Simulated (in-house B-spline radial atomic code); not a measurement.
# PBEsol excitations of Sg6+

Method: PBEsol. Computed with a B-spline radial code for spherical atoms: linear response of the closed shell [Rn] 5f14 with the functional's adiabatic kernel; scalar-relativistic (spin-free one-electron X2C), finite nucleus, no spin-orbit coupling, no double excitations, S, P, D and F terms only; shells from n = 4 respond. Only terms of natural parity with L up to 3 were computed.

Spin-orbit coupling is strong here, so these LS terms don't match observed levels.

Command:
```bash
python run_td.py task.json out
```
Settings (radii: box in bohr, nucleus in fm):
```
Z                        106
electrons                100
configuration            [Rn] 5f14
hamiltonian              x2c
method                   pbesol
box_radius               14.35
rms_radius               5.96664
intervals                69
```

Cost of the run: 5.6 s on 1 thread of Intel(R) Xeon(R) Platinum 8259CL CPU @ 2.50GHz (Skylake/Cascade Lake), with other jobs on the host.

The lowest states, in the order of their Tamm-Dancoff energies; the method's threshold (minus the highest occupied level) is 98.56 eV. Labels give the largest channel, * marks a mixed state, and oscillator strengths are full-response dipole values. Semilocal kernels can invert the small singlet-triplet splittings of Rydberg terms. Energies in eV:

| state | full response | Tamm-Dancoff | oscillator strength |
| --- | --- | --- | --- |
| 5f → 6d 3P | 33.47 | 33.51 | - |
| 5f → 6d 3F | 33.92 | 33.94 | - |
| 5f → 6d 1F | 34.65 | 34.67 | - |
| 5f → 6d 1P | 36.12 | 36.34 | 0.243 |
| 5f → 7s 3F | 38.57 | 38.58 | - |
| 5f → 7s 1F | 38.80 | 38.80 | - |
| 6p → 6d 3P | ? | ? | - |
| 6p → 6d 3F | 42.96 | 43.01 | - |
| 6p → 6d 1F | 44.83 | 44.89 | - |
| 6p → 7s 3P | ? | ? | - |

Task: Where does 6p → 7s 3P lie?

Result: At 48.12 eV in full response, 48.13 eV in Tamm-Dancoff.

Task: Where does 6p → 6d 3P lie?

Result: At 42.53 eV in full response, 42.58 eV in Tamm-Dancoff.

Task: How large is the singlet-triplet splitting of 5f → 6d (F terms) in Tamm-Dancoff?

Result: 0.73 eV, from the unrounded values.

Task: What polarisabilities and dispersion coefficient does the method give?

Result: Dipole 2.94 bohr³, quadrupole 3.788 bohr⁵, C6 16.31 hartree·bohr⁶ for two such species.
